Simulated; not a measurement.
WS2(SMe)2 (C₂H₆S₄W). Total charge 0; triplet. Geometry PBE-D4/def2-SVP, that of the neutral singlet; atoms count from 1.

```xyz
13

W    -0.0689    0.5170   -1.6083
S    -1.3523    1.9554   -0.6422
S     0.1259    0.8394   -3.7203
S    -0.9963   -1.5963   -1.3512
C    -1.5923   -1.6213    0.3913
H    -0.7564   -1.4851    1.1027
H    -2.0447   -2.6181    0.5548
H    -2.3481   -0.8272    0.5429
S     2.0625    0.7090   -0.7067
C     1.7725    0.9890    1.0907
H     1.2530    1.9550    1.2384
H     2.7696    1.0111    1.5709
H     1.1757    0.1721    1.5371
```

In the def2 sets W takes a core potential; there is no spin–orbit coupling. At PBE0-D4/def2-TZVP a singlet of charge 0 lies 2.39 eV below the triplet at the same geometry.

(1) Estimate the Mulliken populations from the PBE0/def2-TZVP orbitals of the program.

(2) Where does the spin sit?

(3) And the Mayer bond orders between heavy atoms (over 0.3)?

## Answers

(1) 
| atom | charge (e) | spin (α − β) | d electrons |
| --- | --- | --- | --- |
| W1 | 0.71 | 0.49 | 4.24 |
| S2 | -0.25 | 0.76 | – |
| S3 | -0.20 | 0.75 | – |
| S4 | -0.24 | -0.03 | – |
| C5 | -0.36 | 0.03 | – |
| H6 | 0.14 | 0.00 | – |
| H7 | 0.16 | 0.00 | – |
| H8 | 0.17 | 0.00 | – |
| S9 | -0.24 | -0.03 | – |
| C10 | -0.36 | 0.03 | – |
| H11 | 0.17 | 0.00 | – |
| H12 | 0.16 | 0.00 | – |
| H13 | 0.14 | 0.00 | – |
Mulliken values depend strongly on the basis.

(2) Summed by element: W 0.49, S 1.46, C 0.06, H -0.01, of 2 unpaired in all. Largest on single atoms: S2 0.76, S3 0.75, W1 0.49.

(3) W1–S2 1.66 (2.16 Å); W1–S3 1.75 (2.15 Å); W1–S4 1.25 (2.32 Å); W1–S9 1.25 (2.32 Å); S4–C5 0.98 (1.84 Å); S9–C10 0.98 (1.84 Å).
